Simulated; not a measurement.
Input (B3LYP-D3(BJ)/def2-TZVP):

Input:
```yaml
crystal:
  periodic: [false, false, false]
  atoms:
    - {symbol: C, position_ang: [0.77635843, 0.00351058, -0.30053964]}
    - {symbol: C, position_ang: [-0.36815086, 0.72391294, 0.22613118]}
    - {symbol: C, position_ang: [-0.37648399, -0.73060304, 0.18761481]}
    - {symbol: H, position_ang: [1.82648590, -0.01070097, 0.00894141]}
    - {symbol: H, position_ang: [-1.00020958, 1.44688154, -0.30616980]}
    - {symbol: H, position_ang: [-1.01661776, -1.41710348, -0.38200967]}
basis:
  gaussian:
    orbitals: def2-TZVP
hamiltonian:
  xc: b3lyp
  dispersion: d3bj
total_charge: -1
magnetization: {spin_polarized: true, initial_magnetization: 2}
phonons: {temperatures: {t_min: 298.15, t_max: 298.15, t_step: 100}}
```

Output:

```
Functional definition: B3LYP
integrals: 0.02 GiB planned
672 factors; their error is unknown
mean field: 0.36 GiB planned
mean field evaluation 1: about -3153.4468 eV, gradient 2.0e1 eV
mean field evaluation 2: about -3151.1971 eV, gradient 2.9e1 eV
mean field evaluation 4: about -3155.6882 eV, gradient 3.9e-1 eV
mean field evaluation 8: about -3155.6800 eV, gradient 3.6e-2 eV
mean field evaluation 16: about -3155.6800 eV, gradient 4.3e-5 eV
mean field -3155.68002028 eV, -115.9691017484 hartree, gradient 4.3e-5 eV, S^2 2.007021; 0 other end points of the search recorded, 0 dependent functions left out
the calculation of the forces begins
reference -3155.68021630 eV, -115.9691089522 hartree; 12, 10 occupied and 99, 101 virtual orbitals, 672 factors
these checks for a lower state are left out or cut short: stability, starts, cluster_reference, orbital_swaps, neighbouring_geometries, increment
integrals: 0.02 GiB planned
672 factors; their error is unknown
mean field: 0.36 GiB planned
mean field -3155.67997471 eV, -115.9691000740 hartree, gradient 2.1e-6 eV, S^2 2.007029; 0 other end points of the search recorded, 0 dependent functions left out
the calculation of the forces begins
reference -3155.68017081 eV, -115.9691072803 hartree; 12, 10 occupied and 99, 101 virtual orbitals, 672 factors
these checks for a lower state are left out or cut short: stability, starts, cluster_reference, orbital_swaps, neighbouring_geometries, increment
integrals: 0.02 GiB planned
672 factors; their error is unknown
mean field: 0.36 GiB planned
mean field evaluation 32: about -3155.6800 eV, gradient 2.1e-6 eV
mean field -3155.67997806 eV, -115.9691001969 hartree, gradient 2.1e-6 eV, S^2 2.007013; 0 other end points of the search recorded, 0 dependent functions left out
the calculation of the forces begins
reference -3155.68017402 eV, -115.9691073983 hartree; 12, 10 occupied and 99, 101 virtual orbitals, 672 factors
these checks for a lower state are left out or cut short: stability, starts, cluster_reference, orbital_swaps, neighbouring_geometries, increment
integrals: 0.02 GiB planned
672 factors; their error is unknown
mean field: 0.36 GiB planned
mean field -3155.67989832 eV, -115.9690972664 hartree, gradient 2.0e-6 eV, S^2 2.007028; 0 other end points of the search recorded, 0 dependent functions left out
the calculation of the forces begins
reference -3155.68009445 eV, -115.9691044741 hartree; 12, 10 occupied and 99, 101 virtual orbitals, 672 factors
these checks for a lower state are left out or cut short: stability, starts, cluster_reference, orbital_swaps, neighbouring_geometries, increment
integrals: 0.02 GiB planned
672 factors; their error is unknown
mean field: 0.36 GiB planned
mean field -3155.67988672 eV, -115.9690968405 hartree, gradient 2.2e-6 eV, S^2 2.007014; 0 other end points of the search recorded, 0 dependent functions left out
the calculation of the forces begins
reference -3155.68008265 eV, -115.9691040405 hartree; 12, 10 occupied and 99, 101 virtual orbitals, 672 factors
these checks for a lower state are left out or cut short: stability, starts, cluster_reference, orbital_swaps, neighbouring_geometries, increment
integrals: 0.02 GiB planned
672 factors; their error is unknown
mean field: 0.36 GiB planned
mean field -3155.67991704 eV, -115.9690979547 hartree, gradient 2.1e-6 eV, S^2 2.007018; 0 other end points of the search recorded, 0 dependent functions left out
the calculation of the forces begins
reference -3155.68011304 eV, -115.9691051573 hartree; 12, 10 occupied and 99, 101 virtual orbitals, 672 factors
these checks for a lower state are left out or cut short: stability, starts, cluster_reference, orbital_swaps, neighbouring_geometries, increment
integrals: 0.02 GiB planned
672 factors; their error is unknown
mean field: 0.36 GiB planned
mean field -3155.67992396 eV, -115.9690982087 hartree, gradient 2.1e-6 eV, S^2 2.007024; 0 other end points of the search recorded, 0 dependent functions left out
the calculation of the forces begins
reference -3155.68012002 eV, -115.9691054138 hartree; 12, 10 occupied and 99, 101 virtual orbitals, 672 factors
these checks for a lower state are left out or cut short: stability, starts, cluster_reference, orbital_swaps, neighbouring_geometries, increment
integrals: 0.02 GiB planned
672 factors; their error is unknown
mean field: 0.36 GiB planned
mean field evaluation 64: about -3155.6799 eV, gradient 3.4e-4 eV
mean field -3155.67987898 eV, -115.9690965560 hartree, gradient 2.1e-6 eV, S^2 2.007026; 0 other end points of the search recorded, 0 dependent functions left out
the calculation of the forces begins
reference -3155.68007507 eV, -115.9691037619 hartree; 12, 10 occupied and 99, 101 virtual orbitals, 672 factors
these checks for a lower state are left out or cut short: stability, starts, cluster_reference, orbital_swaps, neighbouring_geometries, increment
integrals: 0.02 GiB planned
672 factors; their error is unknown
mean field: 0.36 GiB planned
mean field -3155.67986495 eV, -115.9690960403 hartree, gradient 2.1e-6 eV, S^2 2.007016; 0 other end points of the search recorded, 0 dependent functions left out
the calculation of the forces begins
reference -3155.68006092 eV, -115.9691032422 hartree; 12, 10 occupied and 99, 101 virtual orbitals, 672 factors
these checks for a lower state are left out or cut short: stability, starts, cluster_reference, orbital_swaps, neighbouring_geometries, increment
integrals: 0.02 GiB planned
672 factors; their error is unknown
mean field: 0.36 GiB planned
mean field -3155.67997267 eV, -115.9690999988 hartree, gradient 2.1e-6 eV, S^2 2.007029; 0 other end points of the search recorded, 0 dependent functions left out
the calculation of the forces begins
reference -3155.68016870 eV, -115.9691072028 hartree; 12, 10 occupied and 99, 101 virtual orbitals, 672 factors
these checks for a lower state are left out or cut short: stability, starts, cluster_reference, orbital_swaps, neighbouring_geometries, increment
integrals: 0.02 GiB planned
672 factors; their error is unknown
mean field: 0.36 GiB planned
mean field -3155.67997193 eV, -115.9690999717 hartree, gradient 2.1e-6 eV, S^2 2.007013; 0 other end points of the search recorded, 0 dependent functions left out
the calculation of the forces begins
reference -3155.68016795 eV, -115.9691071754 hartree; 12, 10 occupied and 99, 101 virtual orbitals, 672 factors
these checks for a lower state are left out or cut short: stability, starts, cluster_reference, orbital_swaps, neighbouring_geometries, increment
integrals: 0.02 GiB planned
672 factors; their error is unknown
mean field: 0.36 GiB planned
mean field evaluation 96: about -3155.6800 eV, gradient 2.1e-6 eV
mean field -3155.68000852 eV, -115.9691013165 hartree, gradient 2.1e-6 eV, S^2 2.007020; 0 other end points of the search recorded, 0 dependent functions left out
the calculation of the forces begins
reference -3155.68020453 eV, -115.9691085196 hartree; 12, 10 occupied and 99, 101 virtual orbitals, 672 factors
these checks for a lower state are left out or cut short: stability, starts, cluster_reference, orbital_swaps, neighbouring_geometries, increment
integrals: 0.02 GiB planned
672 factors; their error is unknown
mean field: 0.36 GiB planned
mean field -3155.68000815 eV, -115.9691013027 hartree, gradient 2.1e-6 eV, S^2 2.007022; 0 other end points of the search recorded, 0 dependent functions left out
the calculation of the forces begins
reference -3155.68020419 eV, -115.9691085073 hartree; 12, 10 occupied and 99, 101 virtual orbitals, 672 factors
these checks for a lower state are left out or cut short: stability, starts, cluster_reference, orbital_swaps, neighbouring_geometries, increment
integrals: 0.02 GiB planned
672 factors; their error is unknown
mean field: 0.36 GiB planned
mean field -3155.67998410 eV, -115.9691004188 hartree, gradient 2.1e-6 eV, S^2 2.007024; 0 other end points of the search recorded, 0 dependent functions left out
the calculation of the forces begins
reference -3155.68018006 eV, -115.9691076203 hartree; 12, 10 occupied and 99, 101 virtual orbitals, 672 factors
these checks for a lower state are left out or cut short: stability, starts, cluster_reference, orbital_swaps, neighbouring_geometries, increment
integrals: 0.02 GiB planned
672 factors; their error is unknown
mean field: 0.36 GiB planned
mean field -3155.67995981 eV, -115.9690995264 hartree, gradient 2.1e-6 eV, S^2 2.007018; 0 other end points of the search recorded, 0 dependent functions left out
the calculation of the forces begins
reference -3155.68015590 eV, -115.9691067325 hartree; 12, 10 occupied and 99, 101 virtual orbitals, 672 factors
these checks for a lower state are left out or cut short: stability, starts, cluster_reference, orbital_swaps, neighbouring_geometries, increment
integrals: 0.02 GiB planned
672 factors; their error is unknown
mean field: 0.36 GiB planned
mean field -3155.67997457 eV, -115.9691000688 hartree, gradient 2.1e-6 eV, S^2 2.007017; 0 other end points of the search recorded, 0 dependent functions left out
the calculation of the forces begins
reference -3155.68017060 eV, -115.9691072728 hartree; 12, 10 occupied and 99, 101 virtual orbitals, 672 factors
these checks for a lower state are left out or cut short: stability, starts, cluster_reference, orbital_swaps, neighbouring_geometries, increment
integrals: 0.02 GiB planned
672 factors; their error is unknown
mean field: 0.36 GiB planned
mean field evaluation 128: about -3155.6796 eV, gradient 3.6e-1 eV
mean field -3155.67999273 eV, -115.9691007361 hartree, gradient 2.1e-6 eV, S^2 2.007025; 0 other end points of the search recorded, 0 dependent functions left out
the calculation of the forces begins
reference -3155.68018875 eV, -115.9691079398 hartree; 12, 10 occupied and 99, 101 virtual orbitals, 672 factors
these checks for a lower state are left out or cut short: stability, starts, cluster_reference, orbital_swaps, neighbouring_geometries, increment
integrals: 0.02 GiB planned
672 factors; their error is unknown
mean field: 0.36 GiB planned
mean field -3155.67998938 eV, -115.9691006131 hartree, gradient 2.1e-6 eV, S^2 2.007024; 0 other end points of the search recorded, 0 dependent functions left out
the calculation of the forces begins
reference -3155.68018538 eV, -115.9691078160 hartree; 12, 10 occupied and 99, 101 virtual orbitals, 672 factors
these checks for a lower state are left out or cut short: stability, starts, cluster_reference, orbital_swaps, neighbouring_geometries, increment
integrals: 0.02 GiB planned
672 factors; their error is unknown
mean field: 0.36 GiB planned
mean field -3155.67996051 eV, -115.9690995521 hartree, gradient 2.1e-6 eV, S^2 2.007018; 0 other end points of the search recorded, 0 dependent functions left out
the calculation of the forces begins
reference -3155.68015657 eV, -115.9691067569 hartree; 12, 10 occupied and 99, 101 virtual orbitals, 672 factors
these checks for a lower state are left out or cut short: stability, starts, cluster_reference, orbital_swaps, neighbouring_geometries, increment
integrals: 0.02 GiB planned
672 factors; their error is unknown
mean field: 0.36 GiB planned
mean field -3155.67999508 eV, -115.9691008226 hartree, gradient 2.1e-6 eV, S^2 2.007017; 0 other end points of the search recorded, 0 dependent functions left out
the calculation of the forces begins
reference -3155.68019113 eV, -115.9691080272 hartree; 12, 10 occupied and 99, 101 virtual orbitals, 672 factors
these checks for a lower state are left out or cut short: stability, starts, cluster_reference, orbital_swaps, neighbouring_geometries, increment
integrals: 0.02 GiB planned
672 factors; their error is unknown
mean field: 0.36 GiB planned
mean field evaluation 160: about -3155.6800 eV, gradient 2.1e-6 eV
mean field -3155.67999620 eV, -115.9691008635 hartree, gradient 2.1e-6 eV, S^2 2.007025; 0 other end points of the search recorded, 0 dependent functions left out
the calculation of the forces begins
reference -3155.68019220 eV, -115.9691080666 hartree; 12, 10 occupied and 99, 101 virtual orbitals, 672 factors
Total energy: -3155.82279794 eV, -115.9743487307 hartree
Atom 0 at     0.776358     0.003511    -0.300540 Å, force    -0.000592    -0.000008     0.000447 eV/Å
Atom 1 at    -0.368151     0.723913     0.226131 Å, force     0.000527    -0.000465    -0.000291 eV/Å
Atom 2 at    -0.376484    -0.730603     0.187615 Å, force     0.000532     0.000474    -0.000266 eV/Å
Atom 3 at     1.826486    -0.010701     0.008941 Å, force    -0.000053    -0.000001     0.000033 eV/Å
Atom 4 at    -1.000210     1.446882    -0.306170 Å, force    -0.000207     0.000005     0.000038 eV/Å
Atom 5 at    -1.016618    -1.417103    -0.382010 Å, force    -0.000207    -0.000005     0.000038 eV/Å
Dipole moment:    -0.031004     0.004743    -0.172407 e Å
Vibrations: 719.58 805.67 825.92 920.46 957.50 969.84 1017.65 1063.00 1350.85 2900.65 2929.19 2951.00 cm⁻¹, zero-point energy 1.079363 eV
```
